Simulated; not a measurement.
Basis sets compared for AlMe3 (C₃H₉Al). The state is a singlet with charge 0. Geometry PBE-D4/def2-SVP. The program on 4 threads of Arm Neoverse V1 on a shared host; times are rough, and most runs start from earlier orbitals.

```xyz
13

Al    0.007    0.000    0.006
C     0.531   -1.828   -0.519
H     1.261   -1.864   -1.354
H    -0.360   -2.418   -0.830
H     0.972   -2.382    0.339
C    -1.230    0.277    1.519
H    -2.165    0.773    1.175
H    -0.790    0.961    2.277
H    -1.522   -0.659    2.038
C     0.706    1.552   -0.993
H     0.371    2.532   -0.595
H     0.399    1.503   -2.062
H     1.818    1.554   -1.001
```

Binding counts from free atoms (Al doublet, C triplet, H doublet) in the same basis, without a counterpoise term.

| level | functions | energy (Eh) | HOMO (eV) | LUMO (eV) | binding per atom (eV) | wall time |
| --- | --- | --- | --- | --- | --- | --- |
| PBE-D4/def2-SVP | 105 | -361.7000 | -6.19 | -1.12 | 3.80 | 0.85 s |
| PBE-D4/def2-TZVP | 184 | -361.9213 | -6.28 | -1.18 | 3.79 | 1.5 s |
| r2SCAN-D4/def2-TZVP (with forces) | 184 | -362.1275 | -6.54 | -0.83 | 3.77 | 3.6 s |
| PBE0-D4/def2-SVP | 105 | -361.7548 | -7.51 | -0.34 | 3.78 | 0.9 s |
| PBE0-D4/def2-TZVP | 184 | -361.9692 | -7.55 | -0.40 | 3.76 | 1.9 s |

**Question.** Estimate the rows for PBE-D4/def2-TZVPD, r2SCAN-D4/def2-TZVPD, PBE0-D4/def2-TZVPD.

**Answer.** 
```
               level  functions  energy (Eh)  HOMO (eV)  LUMO (eV)  binding per atom (eV)  wall time
   PBE-D4/def2-TZVPD        235    -361.9221      -6.30      -1.20                   3.79        2 s
r2SCAN-D4/def2-TZVPD        235    -362.1281      -6.55      -0.83                   3.77      4.1 s
  PBE0-D4/def2-TZVPD        235    -361.9699      -7.56      -0.41                   3.76      2.4 s
```
